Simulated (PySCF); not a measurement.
# A computed series [M(CO)]2+

Computed with PySCF 2.14.0, PBE0, def2-SVP on the ligands, density fitting, scalar-relativistic core potentials, no spin-orbit coupling, vacuum. Each member is relaxed from one template within its symmetry. Distances are means of the shortest metal–ligand contacts, charges and spins Mulliken's; removal energies are rigid, with the ligand's formal charge and no counterpoise, so too large; for an anion taken off a cation in vacuum most of it is the attraction of opposite charges, and multiply charged cations can part far more cheaply with an electron moved from ligand to metal. lcecp potentials hold a fixed number of 4f electrons in the core, out of states, spins and gaps.

| metal | basis on the metal | point group | M–CO (Å) | charge on M (e) | removal of one CO (eV) | strongest infrared band, degenerate modes summed (cm⁻¹) | unstable modes (below −25 cm⁻¹) |
| --- | --- | --- | --- | --- | --- | --- | --- |
| La | lcecp-0-SVP with ECP47 | C∞v | 2.992 | 1.86 | 0.91 | 2379 | 0 |
| Nd | lcecp-0-SVP with ECP50 | C∞v | 2.915 | 1.84 | 0.99 | 2382 | 0 |
| Eu | lcecp-0-SVP with ECP53 | C∞v | 2.852 | 1.83 | 1.05 | 2386 | 0 |
| Yb | lcecp-0-SVP with ECP60 | C∞v | 2.747 | 1.80 | 1.18 | 2392 | 0 |
| Hg | def2-SVP with ECP60 | C∞v | 2.136 | 1.56 | 3.59 | 2449 | 0 |
| Ra | CRENBL with ECP78 | C∞v | 3.127 | 1.91 | 0.82 | 2372 | 0 |

Q: A further member has point group C∞v, M–CO (Å) 2.802, charge on M (e) 1.82, removal of one CO (eV) 1.11, strongest infrared band, degenerate modes summed (cm⁻¹) 2389, unstable modes (below −25 cm⁻¹) 0. Which metal is it?

A: Dy, lcecp-0-SVP with ECP56. Other answers can fit too; this one was computed.

From La to Yb the M–CO distance shrinks by 0.25 Å, the lanthanide contraction, and the energy to remove one CO rises by 0.27 eV.

One start shape was tried for each, so a minimum needn't be the lowest isomer. Oxidation states forced by the potential, rare, strongly oxidising or of another configuration in reality: [La(CO)]2+, [Nd(CO)]2+, [Dy(CO)]2+.

Cost: 27 of the runs behind this (PySCF; inputs of 3 atoms) took 0.1 to 9.9 s of wall time each (median 5.1 s), on 2 threads of various AMD EPYC, Arm Neoverse and Intel Xeon processors. The hosts were shared, so the times are rough.
